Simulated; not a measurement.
`C[SiH](O)O[SiH3]` → `CO[SiH3]` + `O[SiH]`  (silylene formation by 1,1-elimination)

Computed with an electronic-structure code on PBE0-D4/def2-TZVP structures; ΔE is electronic, products minus reactants. CCSD(T)/CBS is the MP2 limit (def2-TZVPP, def2-QZVPP) plus CCSD(T) − MP2 in def2-TZVPP, frozen cores. This one scheme is used for every species. Functionals use def2-TZVPP. B3LYP here is the variant with VWN-RPA as its local correlation; programs differ in this. Each species was taken in one conformer, which may not be the lowest.

`C[SiH](O)O[SiH3]`:

Cartesian coordinates in Å:
```
C -1.570 0.480 1.002
Si 0.254 0.673 0.769
O 0.463 2.028 -0.138
O 0.893 -0.637 0.024
Si 0.868 -1.541 -1.337
H -1.983 1.342 1.531
H -1.795 -0.419 1.581
H -2.076 0.402 0.036
H 0.993 0.793 2.051
H 1.356 2.351 -0.261
H -0.520 -1.673 -1.856
H 1.403 -2.887 -1.017
H 1.715 -0.913 -2.386
```

`CO[SiH3]`:

Cartesian coordinates in Å:
```
C -0.763 -0.910 -0.666
O 0.538 -0.496 -0.318
Si 0.820 0.828 0.612
H -1.360 -1.147 0.222
H -0.683 -1.809 -1.279
H -1.288 -0.141 -1.245
H 2.289 0.932 0.760
H 0.172 0.687 1.947
H 0.276 2.057 -0.033
```

`O[SiH]`:

Z-matrix (Å, degrees):
```
O
Si 1 1.657
H 1 0.961 2 114.2
H 2 1.532 1 94.4 3 180.0
```

```json
{"level": "PBE-D4", "ΔE (kcal/mol)": "95.8", "difference from CCSD(T)/CBS": "-5.6"}
{"level": "r2SCAN-D4", "ΔE (kcal/mol)": "104.5", "difference from CCSD(T)/CBS": "3.1"}
{"level": "PBE0-D4", "ΔE (kcal/mol)": "101.1", "difference from CCSD(T)/CBS": "-0.3"}
{"level": "B3LYP-D4", "ΔE (kcal/mol)": "98.2", "difference from CCSD(T)/CBS": "-3.2"}
{"level": "ωB97X-V", "ΔE (kcal/mol)": "101.3", "difference from CCSD(T)/CBS": "-0.1"}
{"level": "ωB97M-V", "ΔE (kcal/mol)": "99.1", "difference from CCSD(T)/CBS": "-2.3"}
{"level": "B2PLYP", "ΔE (kcal/mol)": "98.5", "difference from CCSD(T)/CBS": "-2.9"}
{"level": "PBE", "ΔE (kcal/mol)": "93.3", "difference from CCSD(T)/CBS": "-8.1"}
{"level": "r2SCAN", "ΔE (kcal/mol)": "103.8", "difference from CCSD(T)/CBS": "2.4"}
{"level": "PBE0", "ΔE (kcal/mol)": "98.8", "difference from CCSD(T)/CBS": "-2.6"}
{"level": "B3LYP", "ΔE (kcal/mol)": "94.2", "difference from CCSD(T)/CBS": "-7.2"}
{"level": "HF/def2-TZVPP", "ΔE (kcal/mol)": "99.6", "difference from CCSD(T)/CBS": "-1.8"}
{"level": "MP2/def2-TZVPP", "ΔE (kcal/mol)": "104.8", "difference from CCSD(T)/CBS": "3.4"}
{"level": "SCS-MP2/def2-TZVPP", "ΔE (kcal/mol)": "101.1", "difference from CCSD(T)/CBS": "-0.3"}
{"level": "CCSD/def2-TZVPP", "ΔE (kcal/mol)": "99.3", "difference from CCSD(T)/CBS": "-2.1"}
{"level": "CCSD(T)/def2-TZVPP", "ΔE (kcal/mol)": "99.2", "difference from CCSD(T)/CBS": "-2.2"}
{"level": "HF/def2-QZVPP", "ΔE (kcal/mol)": "99.9", "difference from CCSD(T)/CBS": "-1.5"}
{"level": "MP2/def2-QZVPP", "ΔE (kcal/mol)": "106.2", "difference from CCSD(T)/CBS": "4.8"}
{"level": "SCS-MP2/def2-QZVPP", "ΔE (kcal/mol)": "102.6", "difference from CCSD(T)/CBS": "1.2"}
{"level": "HF/CBS(def2)", "ΔE (kcal/mol)": "100.0", "difference from CCSD(T)/CBS": "-1.4"}
{"level": "MP2/CBS(def2)", "ΔE (kcal/mol)": "107.0", "difference from CCSD(T)/CBS": "5.6"}
{"level": "CCSD/CBS(def2)", "ΔE (kcal/mol)": "101.4", "difference from CCSD(T)/CBS": "0.0"}
{"level": "CCSD(T)/CBS", "ΔE (kcal/mol)": "101.4", "difference from CCSD(T)/CBS": "0"}
```

Largest T1 diagnostic among the species: 0.016.

From PBE to PBE0 (25 % exact exchange), in def2-TZVPP and without D4, ΔE moves by +5.5 kcal/mol. The D4 term adds +4.0 kcal/mol with B3LYP and +2.2 kcal/mol with PBE0; it sums over pairs of atoms, weighted by their polarisabilities, and B3LYP, whose exchange is more repulsive, gets the larger term.

CCSD(T)/CBS has its own doubt, a few kJ/mol and more with outer-core shells, so smaller differences from it don't rank the levels.

Wall-clock times of runs on species here (4 to 13 atoms): PBE-D4/def2-TZVPP single point (3 runs), 0.4 to 2.4 s each on 2 to 4 threads, plus one NVIDIA H100 GPU for one of the runs; B3LYP-D4/def2-TZVPP single point (3 runs), 0.4 to 4.1 s each on 2 to 4 threads, plus one NVIDIA H100 GPU for one of the runs; wB97X-V/def2-TZVPP single point (3 runs), 0.95 to 7.5 s each on 2 to 4 threads, plus one NVIDIA H100 GPU for one of the runs; wB97M-V/def2-TZVPP single point (3 runs), 1.2 to 10 s each on 2 to 4 threads, plus one NVIDIA H100 GPU for one of the runs; MP2/def2-QZVPP single point (2 runs), 5.5 to 16 s each on 2 threads, plus one NVIDIA H100 GPU for one of the runs; PBE0-D4/def2-TZVP vibrational analysis (2 runs), 6 to 80 s each on 2 to 4 threads. They ran on AMD EPYC 7R13 or Arm Neoverse V2 (where recorded). Some hosts and some GPUs were shared, so the times are rough. The program was a development build.
